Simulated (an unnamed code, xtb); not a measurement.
## Relative energy of two isomers of C4H2F3NS

Structure I is `FC(F)(F)c1cnsc1`, a singlet and structure II is `FC(F)(F)c1cncs1`, a singlet. Both are isolated molecules in the gas phase, relaxed with PBE-D3(BJ)/def2-SVP.

Task: Estimate which is lower in electronic energy at CCSD(T)/def2-SVP + ΔMP2/def2-TZVPP, and by roughly how much.

Result: Too close to call at this level: CCSD(T)/def2-SVP + ΔMP2/def2-TZVPP gives E(II) − E(I) = −0.46 kcal/mol.

How the difference moves with the method:

```csv
level,geometry,E(II) − E(I) (kcal/mol),departure from the last row (kcal/mol),"job, with rough time for the two"
GFN2-xTB,GFN2-xTB,−0.33,+0.13,optimisation
HF/STO-3G,GFN2-xTB,−3.71,−3.25,"single point, 0.55 s"
r2SCAN-D4/def2-SVP,GFN2-xTB,−4.44,−3.98,"single point, 4.6 s"
PBE-D3(BJ)/def2-SVP,PBE-D3(BJ)/def2-SVP,−3.66,−3.20,"optimisation, 59 s"
HF/def2-SVP,PBE-D3(BJ)/def2-SVP,−4.86,−4.40,part of the CCSD(T) run
MP2/def2-SVP,PBE-D3(BJ)/def2-SVP,−3.71,−3.25,part of the CCSD(T) run
CCSD(T)/def2-SVP,PBE-D3(BJ)/def2-SVP,−4.00,−3.54,single point
CCSD(T)/def2-SVP + ΔMP2/def2-TZVPP,PBE-D3(BJ)/def2-SVP,−0.46,,"single point, 1.9 min"
```

As drawn, II has 1 C∷N, 1 C∷S in place of 1 C∷C, 1 N∷S (∷ is an aromatic bond).

The largest departure from CCSD(T)/def2-SVP + ΔMP2/def2-TZVPP is that of HF/def2-SVP, 4.40 kcal/mol. The last row adds to CCSD(T) the change of the MP2 difference between the two basis sets, here +3.54 kcal/mol, a large step that makes the value less sure.

With thermal terms from frequencies at re-optimised GFN2-xTB minima (ideal gas, soft modes damped towards free rotors, one conformer each, 298.15 K, 1 atm): on the last row, ΔE + ΔZPE = −0.41, ΔH = −0.40, ΔG = −0.10 kcal/mol.

The correlated steps freeze 13 core orbitals. Programs: unnamed code, xtb 6.7.1; the last row on 4 threads of Arm Neoverse V1 on a shared host.

Wall times with 11 atoms in the input: unnamed code (10 runs), 0.26 to 50 s each. They ran on 4 threads of Arm Neoverse V1. The times give a sense of scale. The machines were shared, so the times are rough. The unnamed code was a development build.
